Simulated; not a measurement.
Results of a calculation; reference values are marked as such.
Species: neutral oganesson. Configuration: [Rn] 5f14 6d8 7s2 7p6 7d2 (a chosen configuration; the ground configuration is not known).

Level of theory: scalar-relativistic Kohn-Sham, B86b exchange with PBE correlation, spin-unpolarised, spherical densities, finite nucleus; Fermi nuclear charge, rms radius 6.14 fm (estimated from 0.836 A^(1/3) + 0.57 fm) (a radial shooting solver on a logarithmic mesh with Libxc functionals).

Energy parts (hartree):
part                        energy
total                  -54156.8789
kinetic                 75578.6451
electron-nucleus      -147735.6892
Hartree                 18758.3007
exchange-correlation     -758.1354

Orbitals (lengths in bohr, moments of r in powers of bohr; r(max) is where P^2 peaks):
| orbital | occ. | eigenvalue (hartree) | <r^4> | r(max) | <1/r> | <r^2> |
|---|---|---|---|---|---|---|
| 1s | 2 | -8185.042 | 4.361e-08 | 0.004488 | 217.3 | 0.0001153 |
| 2s | 2 | -1714.289 | 5.091e-06 | 0.03068 | 51.20 | 0.001664 |
| 2p | 6 | -1233.206 | 7.047e-06 | 0.02960 | 33.78 | 0.001858 |
| 3s | 2 | -466.4154 | 0.0001844 | 0.08998 | 17.90 | 0.01098 |
| 3p | 6 | -339.0637 | 0.0003032 | 0.1006 | 13.26 | 0.01390 |
| 3d | 10 | -270.4292 | 0.0002503 | 0.08393 | 11.78 | 0.01202 |
| 4s | 2 | -137.8521 | 0.003415 | 0.2001 | 7.769 | 0.04895 |
| 4p | 6 | -96.75720 | 0.006017 | 0.2290 | 6.068 | 0.06462 |
| 4d | 10 | -70.71797 | 0.007366 | 0.2324 | 5.390 | 0.06997 |
| 4f | 14 | -47.66659 | 0.006468 | 0.1949 | 5.008 | 0.06238 |
| 5s | 2 | -38.60006 | 0.04732 | 0.3962 | 3.700 | 0.1851 |
| 5p | 6 | -24.72933 | 0.09165 | 0.4618 | 2.939 | 0.2562 |
| 5d | 10 | -15.03472 | 0.1511 | 0.5061 | 2.520 | 0.3235 |
| 5f | 14 | -6.32228 | 0.2898 | 0.5451 | 2.116 | 0.4283 |
| 6s | 2 | -8.76170 | 0.6980 | 0.7663 | 1.746 | 0.7123 |
| 6p | 6 | -4.69209 | 1.682 | 0.9319 | 1.343 | 1.096 |
| 6d | 8 | -1.83391 | 4.772 | 1.133 | 1.030 | 1.791 |
| 7s | 2 | -1.41210 | 15.04 | 1.577 | 0.7646 | 3.259 |
| 7p | 6 | -0.52043 | 60.43 | 2.103 | 0.5335 | 6.353 |
| 7d | 2 | -0.04198 | 1991 | 3.633 | 0.2534 | 31.45 |

The highest occupied level is 7d at -1.142 eV. Summed over all electrons, <r^2> = 143.3 bohr^2, which gives a Langevin (diamagnetic) susceptibility term of -113 x 10^-6 cm^3/mol. The density falls to 0.001 e/bohr^3 at r = 5.32 bohr.

Run time: the run behind this took 0.2 s on one thread (processor not recorded).
